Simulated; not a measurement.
Consider the formal exchange of groups at a Te–C bond: `C=C(C)[TeH]` + `C[Si](O)(F)Cl` → `C[Si](O)(F)[TeH]` + `C=C(C)Cl`.

Computed with an electronic-structure code on PBE0-D4/def2-TZVP structures; ΔE is electronic, products minus reactants. CCSD(T)/CBS adds triple-zeta CCSD(T) − MP2 to the extrapolated MP2 energy (def2 sets, frozen cores). DFT in def2-TZVPP. def2 core potentials past Kr. For Te outer-core shells are correlated without core-valence functions, which leaves a few kJ/mol of doubt a bond. One conformer a species, not always the lowest.

```json
{"species": "`C=C(C)[TeH]`", "PBE energy (Eh)": "-385.79118"}
{"species": "`C[Si](O)(F)Cl`", "PBE energy (Eh)": "-965.02077"}
{"species": "`C[Si](O)(F)[TeH]`", "PBE energy (Eh)": "-773.57368"}
{"species": "`C=C(C)Cl`", "PBE energy (Eh)": "-577.21676"}
```

Work out ΔE.

ΔE = (-773.57368) + (-577.21676) − (-385.79118) − (-965.02077) = 0.02151 Eh = +13.5 kcal/mol. CCSD(T)/CBS gives +17.2 kcal/mol.

Largest T1 diagnostic among the species: 0.011.

From PBE to PBE0 (25 % exact exchange), in def2-TZVPP and without D4, ΔE moves by +0.9 kcal/mol.

Wall times of runs on species here (9 to 10 atoms): PBE0-D4/def2-TZVPP single point (4 runs), 1.3 to 2.7 s each; CCSD(T)/def2-TZVPP single point (4 runs), 31 s to 3.1 min each. They ran on 4 threads of AMD EPYC 9R14 or Arm Neoverse V2 (where recorded). Some hosts were shared, so the times are rough. The program was a development build.
